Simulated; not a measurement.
Molecule: sum formula ZrH$_{3}$F, charge 0, multiplicity 1. SMILES: [F][ZrH3]

Atoms: Zr1, F2, H3, H4, H5. Bonds: Zr1-F2, Zr1-H3, Zr1-H4, Zr1-H5.

Optimised bond lengths (Å) and angles (degrees) at several levels: HF/def2-TZVP with the program; r2SCAN/def2-TZVP with the program; wB97X-V/def2-TZVP with the program.

```
coordinate  HF/def2-TZVP  r2SCAN/def2-TZVP  wB97X-V/def2-TZVP
----------  ------------  ----------------  -----------------
Zr1-F2             1.886             1.878                  …
Zr1-H3             1.862             1.851                  …
F2-Zr1-H3          109.7             107.7                  …
H3-Zr1-H4          109.3             111.1                  …
```

Problem. Fill in the missing entries.

Solution. 
- Zr1-F2, wB97X-V/def2-TZVP: 1.879
- Zr1-H3, wB97X-V/def2-TZVP: 1.849
- F2-Zr1-H3, wB97X-V/def2-TZVP: 108.5
- H3-Zr1-H4, wB97X-V/def2-TZVP: 110.4
